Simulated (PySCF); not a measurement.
PySCF was given this input:
```python
from pyscf import gto, scf, mp

mol = gto.Mole()
mol.atom = '''
    C    -0.001053    0.002480    0.664375
    C     0.001053   -0.002480   -0.664375
    F     0.002738    1.101181    1.396572
    F    -0.007178   -1.090724    1.404739
    F     0.007178    1.090724   -1.404739
    F    -0.002738   -1.101181   -1.396572
'''
mol.basis = 'def2-svpd'
mol.charge = 0
mol.spin = 0
mol.verbose = 5
mol.build()

mf = scf.RHF(mol)
mf.kernel()

pt = mp.MP2(mf, frozen=6)
pt.kernel()
print('E(MP2) = %.10f' % pt.e_tot)
mf.analyze()
```

Task: What does this run give for the MP2 correlation energy, SCF-reference HOMO-LUMO gap, SCF-reference HOMO energy, total energy?

Result: 
| Property | Result |
|---|---|
| MP2 correlation energy | -1.0276 Eh |
| SCF-reference HOMO-LUMO gap | 13.47 eV |
| SCF-reference HOMO energy | -11.25 eV |
| total energy | -474.0922 Eh |
